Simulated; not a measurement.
Program: an electronic-structure code. Geometries: PBE0-D4/def2-TZVP. ΔE: electronic, gas phase. CBS: MP2 limit from def2 TZ/QZ plus the TZ coupled-cluster correction, frozen cores. Functionals use def2-TZVPP. B3LYP here is the variant with VWN-RPA as its local correlation; programs differ in this. Elements past krypton have def2 core potentials. For Sb outer-core shells are correlated without core-valence functions, which leaves a few kJ/mol of doubt a bond. Each species was taken in one conformer, which may not be the lowest.

`C[SiH2][Al]([CH3])[Cl]` + `[SH][SbH2]` → `C[SiH2][S][SbH2]` + `[CH3][AlH][Cl]`  (cleavage of the Si–Al bond)

Q: Is it downhill or uphill in electronic energy at CCSD(T)/CBS, and by how much? (An estimate is asked.)

A: the program gave: Downhill: ΔE = -16.0 kcal/mol.

Q: What do these levels give: B3LYP-D4, ωB97X-V, B2PLYP, CCSD(T)/def2-TZVPP, MP2/def2-QZVPP, SCS-MP2/def2-QZVPP? (An estimate is asked.)

A: the program gave: B3LYP-D4 -15.0, ωB97X-V -15.1, B2PLYP -15.4, CCSD(T)/def2-TZVPP -15.0, MP2/def2-QZVPP -18.8, SCS-MP2/def2-QZVPP -18.0 kcal/mol.

Largest T1 diagnostic among the species: 0.013.

From PBE to PBE0 (25 % exact exchange), in def2-TZVPP and without D4, ΔE moves by −1.3 kcal/mol. The D4 term adds −1.4 kcal/mol with B3LYP and −0.6 kcal/mol with PBE0; it sums over pairs of atoms, weighted by their polarisabilities, and B3LYP, whose exchange is more repulsive, gets the larger term.

Wall times of runs on species here (5 to 13 atoms): PBE0-D4/def2-TZVPP single point (4 runs), 1.4 to 3.7 s each; wB97X-V/def2-TZVPP single point (4 runs), 4.4 to 9 s each; MP2/def2-QZVPP single point (4 runs), 5.5 to 23 s each; CCSD(T)/def2-TZVPP single point (4 runs), 14 s to 2.4 min each. They ran on 2 to 4 threads of various AMD EPYC, Arm Neoverse and Intel Xeon processors (where recorded). Some hosts were shared, and the program was a development build.
